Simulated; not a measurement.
Reactions of FH2MoNO2 (`[NH2][Mo](=[O])(=[O])[F]`).

Computed with an electronic-structure code on PBE0-D4/def2-TZVP structures; ΔE is electronic, products minus reactants. CCSD(T)/CBS is the MP2 limit (def2-TZVPP, def2-QZVPP) plus CCSD(T) − MP2 in def2-TZVPP, frozen cores. This one scheme is used for every species. Functionals use def2-TZVPP. def2 core potentials past Kr. For Mo outer-core shells are correlated without core-valence functions, which leaves a few kJ/mol of doubt a bond. One conformer a species, not always the lowest.

```json
{"reaction": "`[NH2][Mo](=[O])(=[O])[F]` + `CBCN` → `[CH3][Mo](=[O])(=[O])[F]` + `NBCN`", "PBE-D4 (kJ/mol)": "-43", "ωB97X-V (kJ/mol)": "-44", "CCSD(T)/def2-SVP (kJ/mol)": "-57", "ωB97M-V (kJ/mol)": "-48"}
{"reaction": "`[NH2][Mo](=[O])(=[O])[F]` + CH₄ → `[CH3][Mo](=[O])(=[O])[F]` + NH₃", "PBE-D4 (kJ/mol)": "89", "ωB97X-V (kJ/mol)": "87", "CCSD(T)/def2-SVP (kJ/mol)": "95", "ωB97M-V (kJ/mol)": "84"}
{"reaction": "`[NH2][Mo](=[O])(=[O])[F]` + CH₄ → `[CH3][Mo]([NH2])(=[O])=[O]` + H–F", "PBE-D4 (kJ/mol)": "141", "ωB97X-V (kJ/mol)": "144", "CCSD(T)/def2-SVP (kJ/mol)": "143", "ωB97M-V (kJ/mol)": "138"}
{"reaction": "`[NH2][Mo](=[O])(=[O])[F]` + NH₃ → `[NH2][Mo]([NH2])(=[O])=[O]` + H–F", "PBE-D4 (kJ/mol)": "67", "ωB97X-V (kJ/mol)": "71", "CCSD(T)/def2-SVP (kJ/mol)": "65", "ωB97M-V (kJ/mol)": "68"}
{"reaction": "`[NH2][Mo](=[O])(=[O])[F]` + H–F → `[O]=[Mo](=[O])([F])[F]` + NH₃", "PBE-D4 (kJ/mol)": "-46", "ωB97X-V (kJ/mol)": "-50", "CCSD(T)/def2-SVP (kJ/mol)": "-42", "ωB97M-V (kJ/mol)": "-46"}
```

(1) Give the CCSD(T)/CBS values in the same order. (An estimate is asked.)

Largest T1 diagnostic: 0.025, for `[CH3][Mo](=[O])(=[O])[F]`.

Results:

(1) The calculation gave: -51, 80, 122, 57, -35 kJ/mol.

Wall-clock times of runs on species here (2 to 12 atoms): PBE-D4/def2-TZVPP single point (10 runs), 0.2 to 3.5 s each; CCSD(T)/def2-SVP single point (10 runs), 0.15 to 9.5 s each; MP2/def2-QZVPP single point (7 runs), 12 to 31 s each; CCSD(T)/def2-TZVPP single point (10 runs), 0.25 s to 8.6 min each. They ran on 2 to 4 threads of various AMD EPYC, Arm Neoverse and Intel Xeon processors (where recorded). Some hosts were shared, so the times are rough. The program was a development build.
